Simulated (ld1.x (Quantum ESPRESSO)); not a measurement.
Pseudopotential generation for radon (Rn): TM, PBE, fully relativistic.

Rn (Z = 86), norm-conserving Troullier–Martins (Kleinman–Bylander form), made with ld1.x (Quantum ESPRESSO) 7.5 (PBE, fully relativistic). Core [Xe] 4f14, reference 5d10 6s2 6p6. Waves: 6p (bound): rc 1.70 bohr; 5d (bound): rc 1.20 bohr; 6s (bound): rc 1.75 bohr. Local part: the s channel. Core correction: Bessel-smoothed model core inside 1.20 bohr.

Open shells are filled in proportion to 2j + 1 (rel_dist='average').

All-electron outer shells of the reference configuration (PBE, scalar-relativistic, ld1.x):

```
shell  level (eV)  outermost node (bohr)  outermost maximum (bohr)
   5s     -201.65                   0.42                      0.72
   5p     -127.78                   0.45                      0.81
   5d      -46.27                   0.48                      0.94
   6s      -21.88                   0.90                      1.64
   6p       -7.71                   1.04                      2.06
```

Q: Estimate the cutoffs (Ry, on a coarse ladder) from which the occupation-weighted sum of valence levels, in a spherical-Bessel basis at the reference potential, stays within 10 and 1 mRy of its value at 400 Ry.

A: 110 Ry and 160 Ry.

Q: What does a ghost test show?

A: No extra level below or beside the all-electron valence levels (p1/2, p3/2, d3/2, d5/2, s, f tested).

Q: Which valence shell sets the plane-wave cutoff?

A: 5d: its level needs 110 Ry to come within 1 mRy, against 55 Ry for 6p.

Its largest configuration-test error is -145 meV (5d9 6s2 6p6). 1 of 7 tests not solved or not reliable.

The run behind this took 1.8 s of wall time on one thread (processor not recorded).
